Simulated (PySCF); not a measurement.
Species: C5H15NSi2.
Numbering: `[CH3:1]/[CH:2]=[CH:3]\[CH2:4][SiH2:5][SiH2:6][NH:7][CH3:8]` (hydrogens: H9, H10, H11 on C1; H12 on C2; H13 on C3; H14, H15 on C4; H16, H17 on Si5; H18, H19 on Si6; H20 on N7; H21, H22, H23 on C8)

The same species was optimised twice, with GFN2-xTB and with PBE0-D3(BJ)/def2-SVP (PySCF), and the same property calculations (PySCF, gas phase) were run on both structures.

```json
{"coordinate": "Si5–Si6 (Å)", "GFN2-xTB": "2.309", "PBE0-D3(BJ)/def2-SVP": "2.351", "change": "+0.042"}
{"coordinate": "C2=C3 (Å)", "GFN2-xTB": "1.326", "PBE0-D3(BJ)/def2-SVP": "1.341", "change": "+0.015"}
{"coordinate": "C4–Si5 (Å)", "GFN2-xTB": "1.916", "PBE0-D3(BJ)/def2-SVP": "1.904", "change": "-0.012"}
{"coordinate": "Si6–N7 (Å)", "GFN2-xTB": "1.724", "PBE0-D3(BJ)/def2-SVP": "1.735", "change": "+0.011"}
{"coordinate": "C3–C4 (Å)", "GFN2-xTB": "1.486", "PBE0-D3(BJ)/def2-SVP": "1.494", "change": "+0.008"}
{"coordinate": "C1–C2 (Å)", "GFN2-xTB": "1.494", "PBE0-D3(BJ)/def2-SVP": "1.493", "change": "-0.001"}
{"coordinate": "N7–C8 (Å)", "GFN2-xTB": "1.442", "PBE0-D3(BJ)/def2-SVP": "1.442", "change": "0.000"}
{"coordinate": "Si5–Si6–N7 (°)", "GFN2-xTB": "106.9", "PBE0-D3(BJ)/def2-SVP": "110.2", "change": "+3.3"}
{"coordinate": "Si6–N7–C8 (°)", "GFN2-xTB": "123.5", "PBE0-D3(BJ)/def2-SVP": "125.1", "change": "+1.6"}
{"coordinate": "C4–Si5–Si6 (°)", "GFN2-xTB": "110.6", "PBE0-D3(BJ)/def2-SVP": "109.9", "change": "-0.7"}
{"coordinate": "C1–C2–C3 (°)", "GFN2-xTB": "126.9", "PBE0-D3(BJ)/def2-SVP": "127.1", "change": "+0.2"}
{"coordinate": "C2–C3–C4 (°)", "GFN2-xTB": "127.2", "PBE0-D3(BJ)/def2-SVP": "127.3", "change": "+0.1"}
{"coordinate": "C3–C4–Si5 (°)", "GFN2-xTB": "111.0", "PBE0-D3(BJ)/def2-SVP": "111.0", "change": "0.0"}
{"coordinate": "C2–C3–C4–Si5 (°)", "GFN2-xTB": "-96", "PBE0-D3(BJ)/def2-SVP": "-98", "change": "-2"}
{"coordinate": "C3–C4–Si5–Si6 (°)", "GFN2-xTB": "61", "PBE0-D3(BJ)/def2-SVP": "64", "change": "+3"}
{"coordinate": "C4–Si5–Si6–N7 (°)", "GFN2-xTB": "-176", "PBE0-D3(BJ)/def2-SVP": "179", "change": "-5"}
{"coordinate": "Si5–Si6–N7–C8 (°)", "GFN2-xTB": "-57", "PBE0-D3(BJ)/def2-SVP": "-53", "change": "+4"}
```

Rotational constants: A = 2364, B = 706.6, C = 588.7 MHz (GFN2-xTB) against A = 2322, B = 687.1, C = 572.3 MHz (PBE0-D3(BJ)/def2-SVP). Point groups within 0.08 Å: C1 and C1.

On the GFN2-xTB structure: HOMO (eV) -6.56 [PBE0/pcSseg-1]; LUMO (eV) -0.17 [PBE0/pcSseg-1]; dipole (D) 1.00 [PBE0/pcSseg-1]; GIAO shielding of C1 (ppm) 171.3 [PBE0/pcSseg-1]; GIAO shielding of C2 (ppm) 57.1 [PBE0/pcSseg-1]; GIAO shielding of C3 (ppm) 52.0 [PBE0/pcSseg-1]; GIAO shielding of C4 (ppm) 174.8 [PBE0/pcSseg-1]; GIAO shielding of Si5 (ppm) 425.7 [PBE0/pcSseg-1]; GIAO shielding of Si6 (ppm) 398.2 [PBE0/pcSseg-1]; GIAO shielding of N7 (ppm) 260.3 [PBE0/pcSseg-1]; GIAO shielding of C8 (ppm) 151.9 [PBE0/pcSseg-1].

Task: What do these properties become on the PBE0-D3(BJ)/def2-SVP structure?

Result: 
| property | level | on GFN2-xTB | on PBE0-D3(BJ)/def2-SVP | change |
| --- | --- | --- | --- | --- |
| HOMO (eV) | PBE0/pcSseg-1 | -6.56 | -6.53 | +0.03 |
| LUMO (eV) | PBE0/pcSseg-1 | -0.17 | 0.06 | +0.23 |
| dipole (D) | PBE0/pcSseg-1 | 1.00 | 0.93 | -0.07 |
| energy, GFN2-xTB geometry as zero (kcal/mol) | PBE0/pcSseg-1 | 0.0 | -3.3 | -3.3 |
| GIAO shielding of C1 (ppm) | PBE0/pcSseg-1 | 171.3 | 169.1 | -2.2 |
| GIAO shielding of C2 (ppm) | PBE0/pcSseg-1 | 57.1 | 52.6 | -4.5 |
| GIAO shielding of C3 (ppm) | PBE0/pcSseg-1 | 52.0 | 50.0 | -2.0 |
| GIAO shielding of C4 (ppm) | PBE0/pcSseg-1 | 174.8 | 174.6 | -0.2 |
| GIAO shielding of Si5 (ppm) | PBE0/pcSseg-1 | 425.7 | 422.7 | -3.0 |
| GIAO shielding of Si6 (ppm) | PBE0/pcSseg-1 | 398.2 | 397.4 | -0.8 |
| GIAO shielding of N7 (ppm) | PBE0/pcSseg-1 | 260.3 | 261.9 | +1.6 |
| GIAO shielding of C8 (ppm) | PBE0/pcSseg-1 | 151.9 | 151.3 | -0.6 |

The heavy atoms differ by 0.056 Å rms after alignment. Among bonds between heavy atoms Si5–Si6 changes most (+0.042 Å). Changes are differences of the printed values. Neither structure is proved a minimum here.

Shape of the structure used: `[CH3:1]/[CH:2]=[CH:3]\[CH2:4][SiH2:5][SiH2:6][NH:7][CH3:8]`: C2–C3–C4–Si5 -98°, C3–C4–Si5–Si6 64°, C4–Si5–Si6–N7 179°, Si5–Si6–N7–C8 -53°.

Wall-clock times with 23 atoms in the input: PBE0/pcSseg-1 NMR shielding (2 runs), 80 to 81 s each; PBE0-D3(BJ)/def2-SVP geometry optimisation, 6.8 min. They ran on one thread of Arm Neoverse N1. Each time covers all that its run computed. The hosts were shared, so the times are rough.
